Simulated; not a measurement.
Calculated with an electronic-structure code (gas phase, PBE0-D4/def2-TZVP geometries, no zero-point term in ΔE). CBS: MP2 limit from def2 TZ/QZ plus the TZ coupled-cluster correction, frozen cores. This one scheme is used for every species. Functionals use def2-TZVPP. HSE06 is defined as in plane-wave codes. One conformer a species, not always the lowest.

`CS[Si]O[SiH3]` + `CCSS` → `[SiH3]O[Si]S` + `CCSSC`  (formal exchange of groups at the Si–S bond)

| level | ΔE (kcal/mol) |
| --- | --- |
| HSE06 | -2.8 |
| RPA@PBE/def2-TZVPP | -2.7 |

What does CCSD(T)/CBS give? (Estimate.)

Computed: -2.9 kcal/mol. The listed levels differ from it by 0.1, 0.2 kcal/mol.

Largest T1 diagnostic among the species: 0.015.

Leaving LDA and LC-ωPBE aside and taking each functional with its dispersion term where it has one, the values, not all of them listed here, spread over 0.6 kcal/mol, from ωB97M-V to BLYP-D4.

CCSD(T)/CBS has its own doubt, a few kJ/mol and more with outer-core shells, so smaller differences from it don't rank the levels.

Wall-clock times of runs on species here: PBE0-D4/def2-TZVP vibrational analysis (4 runs), 2 to 3.1 min each. They ran on 2 to 4 threads of various AMD EPYC, Arm Neoverse and Intel Xeon processors. Shared hosts; development build.
